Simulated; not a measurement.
`CCCNC` and `CNC[AsH2]` differ in one atom or group.

PBE0-D4/def2-TZVP geometries, multiplicity 1. Each molecule was computed in one conformer, which needn't be the lowest.

Scalar relativity is left out up to krypton.

```csv
property,`CCCNC`
HOMO energy (PBE/def2-TZVPP) / eV,-4.95
LUMO energy (B3LYP/def2-TZVPP) / eV,0.81
size of the dipole moment (PBE/def2-TZVPP) / D,0.91
HOMO–LUMO gap (B3LYP/def2-TZVPP) / eV,6.96
LUMO energy (ωB97M-V/def2-TZVPP) / eV,2.57
HOMO–LUMO gap (PBE0/def2-TZVPP) / eV,7.51
```

(1) Give the same properties after the change, and the shifts. (Estimate.)

Results:

(1) The program gave:
```tsv
property	`CNC[AsH2]`	shift
HOMO energy (PBE/def2-TZVPP) / eV	-5.17	-0.22
LUMO energy (B3LYP/def2-TZVPP) / eV	0.14	-0.67
size of the dipole moment (PBE/def2-TZVPP) / D	1.32	0.41
HOMO–LUMO gap (B3LYP/def2-TZVPP) / eV	6.47	-0.49
LUMO energy (ωB97M-V/def2-TZVPP) / eV	2.08	-0.49
HOMO–LUMO gap (PBE0/def2-TZVPP) / eV	6.98	-0.53
```

With PBE0 the HOMO falls by 0.20 eV and the LUMO falls by 0.74 eV, so the gap narrows by about 0.54 eV. PBE moves the HOMO by -0.22 eV and ωB97M-V by -0.15 eV. Dipoles are sizes alone; their direction can turn.

B3LYP here is the variant with VWN-RPA as its local correlation; programs differ in this.

Positive LUMOs are unbound, so they and the gaps depend on the basis.

Wall times of runs on species here (12 to 16 atoms): PBE0-D4/def2-TZVPP single point (2 runs), 1.8 to 3.2 s each; B97M-V/def2-TZVPP single point, 6 s; PBE0-D4/def2-TZVP relaxation (2 runs), 16 to 18 s each; PBE0-D4/def2-TZVP vibrational analysis, 2.6 min. They ran on 4 threads of Intel Xeon Platinum 8559C or Intel Xeon Platinum 8581C. The hosts were shared with other jobs. The program was a development build.
